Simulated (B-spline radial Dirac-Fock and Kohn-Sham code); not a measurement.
**X-ray scattering factor of At²¹⁺**

System: At²¹⁺, [Kr] 4d10 4f14 5s2 5p2.

The computed values come from a radial B-spline solver: relativistic Hartree-Fock (Dirac-Fock) wave functions, averaged over the configuration. f₀ is the Fourier transform of the spherical electron density, S the Waller-Hartree incoherent function, and s = sin θ/λ. The electron scattering factor follows from the Mott-Bethe formula f_e = 0.023934 Å⁻¹·(Z − f₀)/s².

```csv
s (Å⁻¹),f₀,S,f_e (Å)
0,64.000,0.000,–
0.05,63.835,0.148,202.623
0.1,63.346,0.582,51.827
0.15,62.546,1.276,23.885
0.2,61.459,2.190,14.086
0.25,60.115,3.275,9.529
0.3,58.550,4.484,7.034
0.35,56.802,5.768,5.509
0.4,54.911,7.091,4.501
0.45,52.917,8.420,3.792
0.5,50.857,9.737,3.269
0.6,46.673,12.289,2.548
0.7,42.578,14.709,2.072
0.8,38.719,17.001,1.731
0.9,35.177,19.177,1.472
1,31.989,21.239,1.269
1.1,29.158,23.190,1.105
1.2,26.670,25.033,0.969
1.4,22.635,28.427,0.762
1.6,19.664,31.513,0.611
1.8,17.510,34.362,0.499
2,15.929,36.993,0.413
2.5,13.212,42.481,0.275
3,11.019,46.430,0.197
3.5,9.043,49.284,0.148
4,7.448,51.473,0.116
5,5.538,54.688,0.076
6,4.640,56.910,0.053
```

f₀ starts at the number of electrons, 64, and has fallen to half at s ≈ 1.00 Å⁻¹. The sum of ⟨r²⟩ over the electrons is 8.966 bohr². For an ion f_e diverges as s goes to zero, because of the net charge.
